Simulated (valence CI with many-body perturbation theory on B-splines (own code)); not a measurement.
# Ra LXXVI: electric-dipole lines

Method: relativistic CI+MBPT: three valence electrons over a frozen Dirac-Fock core [Ne], a basis of 11 s, 11 p, 9 d, 7 f, 5 g, 2 h, 1 i functions for each j, with the one-electron correlation potential Σ1, the two-electron term Σ2, the three-electron term Σ3, Breit, model QED; selected CI, second order for the rest (own B-spline code, finite nucleus).

The last digits are not significant, and no measured levels were compared; by estimate large intervals hold to a few tenths of a per cent, small ones and those within an open d or f shell to about a per cent.

Lines 151 to 200 of 258 in falling wavelength, among levels below 2732.8 eV, chosen from the strongest by gf and those to the six lowest levels. Wavelengths and rates use the calculated energies. Electric multipoles are in the length gauge, E1 and E2 with the static RPA response of the core. Weak lines are less certain than strong ones. Lines between different terms over intervals too small for the method are left out, as are lines whose strength nearly cancels. The highest levels of a list are the least certain.

Levels are named by their leading jj configuration (3d3/2^4 stands for four electrons in 3d with j = 3/2), which in mixed levels can hold well under half, so a name can repeat and another be missing. Letters in brackets count levels of one name in rising energy.

```tsv
λ vac (nm)	Upper	Lower	A (s⁻¹)	log gf	Branch %
1.123	(3p1/2 3p3/2 3d5/2) J=5/2 [b]	(3s 3p1/2 3d5/2) J=5/2 [a]	3.89e+12	-0.36	45.8
1.122	(3s 3d3/2^2) J=5/2	(3s 3p1/2 3d3/2) J=3/2 [b]	1.62e+13	0.26	64.9
1.121	(3p1/2 3p3/2 3d3/2) J=5/2 [b]	(3s 3p1/2 3d3/2) J=5/2	2.88e+12	-0.49	21.5
1.120	(3s 3p3/2 3d3/2) J=3/2 [a]	(3s 3p1/2 3p3/2) J=5/2	7.43e+11	-1.25	6.1
1.120	(3p1/2 3p3/2^2) J=3/2	(3s 3p1/2 3p3/2) J=3/2 [a]	4.97e+12	-0.43	36.4
1.119	(3s 3d3/2 3d5/2) J=5/2 [a]	(3s 3p1/2 3d5/2) J=7/2	1.42e+12	-0.80	15.5
1.116	(3s 3d3/2 3d5/2) J=7/2 [a]	(3s 3p1/2 3d5/2) J=7/2	7.77e+12	0.06	64.6
1.114	(3p1/2 3p3/2 3d3/2) J=3/2 [b]	(3p1/2^2 3p3/2) J=3/2	4.34e+12	-0.49	29.0
1.112	(3p1/2 3p3/2 3d3/2) J=5/2 [b]	(3p1/2^2 3p3/2) J=3/2	4.39e+12	-0.31	32.9
1.112	(3s 3p3/2 3d3/2) J=3/2 [b]	(3s 3p1/2 3p3/2) J=1/2	6.59e+12	-0.31	29.9
1.111	(3s 3p3/2 3d3/2) J=7/2	(3s 3p1/2 3p3/2) J=5/2	7.46e+12	0.04	99.0
1.110	(3s 3p3/2 3d3/2) J=5/2 [a]	(3s 3p1/2 3p3/2) J=5/2	1.02e+13	0.05	65.5
1.108	(3p1/2 3p3/2 3d3/2) J=1/2 [b]	(3p1/2^2 3p3/2) J=3/2	5.91e+12	-0.66	51.5
1.105	(3p1/2 3p3/2 3d5/2) J=3/2 [b]	(3s 3p1/2 3d5/2) J=5/2 [a]	1.97e+12	-0.84	24.8
1.105	(3s 3d3/2 3d5/2) J=5/2 [b]	(3s 3p1/2 3d5/2) J=3/2	4.94e+12	-0.27	32.6
1.103	(3s 3p1/2 3d3/2) J=1/2	(3s 3p1/2^2) J=1/2	1.04e+13	-0.42	99.5
1.101	(3s 3d3/2 3d5/2) J=7/2 [b]	(3s 3p1/2 3d5/2) J=5/2 [b]	9.12e+12	0.12	82.7
1.101	(3s 3d3/2 3d5/2) J=5/2 [b]	(3s 3p1/2 3d5/2) J=5/2 [b]	7.48e+12	-0.09	49.5
1.100	(3s 3p3/2 3d3/2) J=1/2 [a]	(3s 3p1/2 3p3/2) J=3/2 [a]	5.00e+12	-0.74	48.1
1.100	(3s 3d3/2 3d5/2) J=5/2 [a]	(3s 3p1/2 3d5/2) J=5/2 [a]	6.15e+12	-0.17	67.3
1.100	(3p1/2 3d3/2^2) J=1/2	(3p1/2^2 3d3/2) J=3/2	8.10e+12	-0.53	98.3
1.099	(3p1/2 3d3/2^2) J=3/2	(3p1/2^2 3d3/2) J=3/2	1.56e+13	0.05	99.0
1.099	(3s 3d3/2^2) J=1/2	(3s 3p1/2 3d3/2) J=3/2 [b]	1.34e+13	-0.32	54.5
1.097	(3s 3d3/2 3d5/2) J=9/2	(3s 3p1/2 3d5/2) J=7/2	1.21e+13	0.34	94.5
1.097	(3s 3d3/2 3d5/2) J=3/2 [b]	(3s 3p1/2 3d5/2) J=3/2	9.23e+12	-0.18	61.2
1.097	(3s 3p3/2 3d3/2) J=3/2 [a]	(3s 3p1/2 3p3/2) J=3/2 [a]	1.09e+13	-0.11	88.9
1.097	(3s 3d3/2 3d5/2) J=7/2 [a]	(3s 3p1/2 3d5/2) J=5/2 [a]	2.77e+12	-0.40	23.0
1.096	(3s 3p3/2 3d3/2) J=3/2 [b]	(3s 3p1/2 3p3/2) J=3/2 [b]	1.03e+13	-0.13	46.6
1.096	(3p1/2 3p3/2 3d3/2) J=3/2 [b]	(3s 3p1/2 3d3/2) J=3/2 [a]	9.19e+12	-0.18	61.5
1.093	(3s 3p3/2 3d3/2) J=1/2 [b]	(3s 3p1/2 3p3/2) J=3/2 [a]	2.79e+12	-1.00	30.7
1.093	(3s 3d3/2 3d5/2) J=3/2 [b]	(3s 3p1/2 3d5/2) J=5/2 [b]	4.56e+12	-0.49	30.2
1.092	(3s 3d3/2 3d5/2) J=3/2 [a]	(3s 3p1/2 3d5/2) J=5/2 [a]	7.22e+12	-0.29	82.1
1.090	(3s 3p1/2 3d3/2) J=3/2 [b]	(3s 3p1/2^2) J=1/2	1.78e+13	0.10	99.7
1.089	(3s 3p3/2 3d3/2) J=1/2 [c]	(3s 3p1/2 3p3/2) J=1/2	1.17e+13	-0.38	41.6
1.089	(3p1/2 3p3/2 3d3/2) J=1/2 [b]	(3s 3p1/2 3d3/2) J=3/2 [a]	1.93e+12	-1.16	16.8
1.089	(3s 3d3/2 3d5/2) J=7/2 [b]	(3s 3p1/2 3d5/2) J=7/2	8.04e+11	-0.94	7.3
1.089	(3s 3d3/2 3d5/2) J=5/2 [b]	(3s 3p1/2 3d5/2) J=7/2	8.50e+11	-1.04	5.6
1.088	(3s^2 3d3/2) J=3/2	(3s^2 3p1/2) J=1/2	1.85e+13	0.12	100.0
1.087	(3s 3p3/2 3d3/2) J=5/2 [a]	(3s 3p1/2 3p3/2) J=3/2 [a]	2.55e+12	-0.57	16.4
1.086	(3s 3d3/2 3d5/2) J=1/2	(3s 3p1/2 3d5/2) J=3/2	1.55e+13	-0.26	92.6
1.086	(3s 3d3/2^2) J=1/2	(3s 3p1/2 3d3/2) J=1/2	1.11e+13	-0.41	45.1
1.085	(3s 3d3/2^2) J=3/2	(3p1/2^2 3p3/2) J=3/2	8.41e+12	-0.23	39.8
1.084	(3s 3p3/2 3d3/2) J=5/2 [b]	(3s 3p1/2 3p3/2) J=3/2 [b]	2.46e+12	-0.59	9.6
1.076	(3s 3d3/2^2) J=5/2	(3s 3p1/2 3d3/2) J=5/2	8.00e+12	-0.08	32.0
1.075	(3s 3p3/2 3d3/2) J=1/2 [c]	(3s 3p1/2 3p3/2) J=3/2 [b]	1.04e+11	-2.44	0.4
1.075	(3s 3p3/2 3d3/2) J=3/2 [b]	(3s 3p1/2 3p3/2) J=5/2	4.50e+08	-4.51	0.0
1.071	(3s 3d3/2 3d5/2) J=5/2 [b]	(3s 3p1/2 3d5/2) J=5/2 [a]	1.02e+12	-0.98	6.7
1.068	(3s 3d3/2^2) J=3/2	(3s 3p1/2 3d3/2) J=3/2 [a]	1.92e+12	-0.88	9.1
1.062	(3s 3p3/2 3d3/2) J=5/2 [b]	(3s 3p1/2 3p3/2) J=5/2	1.90e+12	-0.72	7.4
1.054	(3s 3p3/2 3d3/2) J=3/2 [b]	(3s 3p1/2 3p3/2) J=3/2 [a]	3.12e+11	-1.68	1.4
```

Q: How does gf follow from A for the line at 1.090 nm?

A: gf = 1.4992 × (2J+1)_upper × A / σ², with σ = 9173387 cm⁻¹ and 2J+1 = 4: gf = 1.27.

Run time: the run behind this took 92 s of wall time on one thread of Arm Neoverse V1. The host was shared with other jobs, which can slow a run.
